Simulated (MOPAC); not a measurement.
MOPAC input (AM1):

```
AM1 FORCE THERMO(298,298) PRECISE LET CHARGE=1 GEO-OK AUX(PRECISION=9) THREADS=1
C3H3

C     1.31043498 1   -0.19107689 1    0.16065470 1
C     0.10730534 1   -0.01564722 1    0.01315576 1
C    -1.21551567 1    0.17723682 1   -0.14901811 1
H     2.36910301 1   -0.34544456 1    0.29044451 1
H    -1.60411809 1    1.06302478 1   -0.69864091 1
H    -1.95621467 1   -0.54388275 1    0.26215455 1
```

Output:

```
 *******************************************************************************
 **                                                                           **
 **                              MOPAC v23.2.5                                **
 **                                                                           **
 *******************************************************************************
 ** MOPAC's Digital Object Identifier: https://doi.org/10.5281/zenodo.6511958 **
 **                                                                           **
 ** Please cite the open-source release paper for use of this MOPAC version:  **
 ** J. E. Moussa and J. J. P. Stewart (2026)                                  **
 ** MOPAC: An open-source semiempirical molecular orbital program             **
 ** J. Open Source Softw., 11(119), 8025, https://doi.org/10.21105/joss.08025 **
 *******************************************************************************

                              AM1 CALCULATION RESULTS

 *******************************************************************************
 *  AM1        - The AM1 Hamiltonian to be used
 *  GEO-OK     - OVERRIDE INTERATOMIC DISTANCE AND OTHER SAFETY CHECKS
 *
 *
 *
 *                 CHARGE ON SYSTEM = +1
 *
 *
 *
 *  LET        - OVERRIDE SOME SAFETY CHECKS
 *  PRECISE    - TIGHTER CRITERIA TO BE USED
 *  FORCE      - FORCE CALCULATION SPECIFIED
 *  AUX        - OUTPUT AUXILIARY INFORMATION
 *  THERMO     - THERMODYNAMIC QUANTITIES TO BE CALCULATED
 *******************************************************************************
AM1 FORCE THERMO(298,298) PRECISE LET CHARGE=1 GEO-OK AUX(PRECISION=9) THREADS=1
 C3H3

   ATOM   CHEMICAL          X               Y               Z
  NUMBER   SYMBOL      (ANGSTROMS)     (ANGSTROMS)     (ANGSTROMS)

     1       C          1.31043498  *  -0.19107689  *   0.16065470  *
     2       C          0.10730534  *  -0.01564722  *   0.01315576  *
     3       C         -1.21551567  *   0.17723682  *  -0.14901811  *
     4       H          2.36910301  *  -0.34544456  *   0.29044451  *
     5       H         -1.60411809  *   1.06302478  *  -0.69864091  *
     6       H         -1.95621467  *  -0.54388275  *   0.26215455  *

          CARTESIAN COORDINATES

    NO.       ATOM           X           Y           Z

     1         C          1.3104     -0.1911      0.1607
     2         C          0.1073     -0.0156      0.0132
     3         C         -1.2155      0.1772     -0.1490
     4         H          2.3691     -0.3454      0.2904
     5         H         -1.6041      1.0630     -0.6986
     6         H         -1.9562     -0.5439      0.2622

  H: (AM1): M.J.S. DEWAR ET AL, J. AM. CHEM. SOC. 107 3902-3909 (1985)
  C: (AM1): M.J.S. DEWAR ET AL, J. AM. CHEM. SOC. 107 3902-3909 (1985)

           Empirical Formula: C3 H3  =     6 atoms

[...]
 TRAVEL (Ang.)       0.2701         C 1 -- H 4         +19.2% ( 50.8%)    100.0%
 REDUCED MASS        0.7332         C 2 -- C 3         +18.0% ( 49.2%)    100.0%
 EFFECTIVE MASS      5.2056         C 1 -- C 2         +16.5% ( 47.1%)    100.0%
 FORCE CONSTANT      0.6868

 VIBRATION          8    2A1         ATOM PAIR     ENERGY CONTRIBUTION    RADIAL
 FREQUENCY          1422.13         C 3 -- H 5         +27.0% ( 74.0%)      6.4%
 TRANSITION DIPOLE   0.4937         C 3 -- H 6         +27.0% ( 74.0%)      6.4%
 TRAVEL (Ang.)       0.1196         C 2 -- C 3         +26.9% ( 73.8%)    100.0%
 REDUCED MASS        3.3121         C 1 -- H 4          +9.6% ( 44.1%)    100.0%
 EFFECTIVE MASS      9.0744
 FORCE CONSTANT      3.9466

 VIBRATION          9    3A1         ATOM PAIR     ENERGY CONTRIBUTION    RADIAL
 FREQUENCY          2217.12         C 1 -- C 2         +55.3% ( 94.6%)    100.0%
 TRANSITION DIPOLE   6.7133         C 2 -- C 3         +34.0% ( 74.3%)    100.0%
 TRAVEL (Ang.)       0.0729         C 1 -- H 4          +8.4% ( 36.8%)    100.0%
 REDUCED MASS        5.7189         C 3 -- H 5          +1.2% ( 13.7%)     14.9%
 EFFECTIVE MASS     11.6262
 FORCE CONSTANT     16.5631

 VIBRATION         10    4B2         ATOM PAIR     ENERGY CONTRIBUTION    RADIAL
 FREQUENCY          3046.30         C 3 -- H 5         +49.4% ( 72.2%)     97.8%
 TRANSITION DIPOLE   0.9803         C 3 -- H 6         +49.4% ( 72.2%)     97.8%
 TRAVEL (Ang.)       0.2048         C 2 -- C 3          +1.2% ( 11.0%)      0.0%
 REDUCED MASS        0.5278
 EFFECTIVE MASS      1.5749
 FORCE CONSTANT      2.8858

 VIBRATION         11    4A1         ATOM PAIR     ENERGY CONTRIBUTION    RADIAL
 FREQUENCY          3067.04         C 3 -- H 6         +49.5% ( 69.8%)     95.3%
 TRANSITION DIPOLE   0.8911         C 3 -- H 5         +49.5% ( 69.8%)     95.3%
 TRAVEL (Ang.)       0.2132         C 2 -- C 3          +1.0% ( 10.1%)    100.0%
 REDUCED MASS        0.4836
 EFFECTIVE MASS      1.3011
 FORCE CONSTANT      2.6804

 VIBRATION         12    5A1         ATOM PAIR     ENERGY CONTRIBUTION    RADIAL
 FREQUENCY          3275.18         C 1 -- H 4         +95.0% ( 99.3%)    100.0%
 TRANSITION DIPOLE   1.2086         C 1 -- C 2          +4.8% ( 22.2%)    100.0%
 TRAVEL (Ang.)       0.1477         C 2 -- C 3          +0.2% (  5.0%)    100.0%
 REDUCED MASS        0.9437
 EFFECTIVE MASS      1.9568
 FORCE CONSTANT      5.9644

      SYMMETRY NUMBER FOR POINT-GROUP C2v =  2

          SYSTEM IS A GROUND STATE

 C3H3

          MOLECULE IS NOT LINEAR

          THERE ARE 12 GENUINE VIBRATIONS IN THIS SYSTEM
          THIS THERMODYNAMICS CALCULATION IS LIMITED TO
          MOLECULES WHICH HAVE NO INTERNAL ROTATIONS

                    CALCULATED THERMODYNAMIC PROPERTIES
                                          *
   TEMP. (K)   PARTITION FUNCTION   H.O.F.    ENTHALPY  HEAT CAPACITY ENTROPY
                                   KCAL/MOL   CAL/MOLE    CAL/K/MOL  CAL/K/MOL

 298.00  VIB.     0.1400D+01                   493.3988     4.8148     2.3244
         ROT.     0.2749D+04                   888.2803     2.9808    18.7174
         INT.     0.3849D+04                  1381.6791     7.7956    21.0418
         TRA.     0.2360D+27                  1480.4672     4.9680    36.9133
         TOT.                      273.638    2862.1463    12.7637    57.9552

   *: NOTE: HEATS OF FORMATION ARE RELATIVE TO THE
            ELEMENTS IN THEIR STANDARD STATE AT 298K
              (=  Standard Enthalpy of Formation).

            Hvib:  Zero-point energy is not included.
                   frequencies of less than zero cm-1 are not included.
            Hrot = (3/2)RT
            Htra = (3/2)RT + pV = (5/2)RT

            Heat capacity is Cp, not Cv

          For more information, see: HTTP://OpenMOPAC.net/Manual/thermochemistry.html

           FORCE CONSTANT IN CARTESIAN COORDINATES (Millidynes/A)

    ATOM   CHEMICAL       X               Y               Z
   NUMBER   SYMBOL  FORCE CONSTANT  FORCE CONSTANT  FORCE CONSTANT

      1       C       21.560879        1.024256        1.592409
      2       C       23.651186        1.769288        1.498698
      3       C       13.140011        8.085035        2.598611
      4       H        5.767852        0.315552        0.396720
      5       H        1.950764        3.910877        0.291124
      6       H        1.950757        3.910885        0.291124

 **********************
 *                    *
 * JOB ENDED NORMALLY *
 *                    *
 **********************

 == MOPAC DONE ==
```

The dipole moment of an ion depends on the origin.
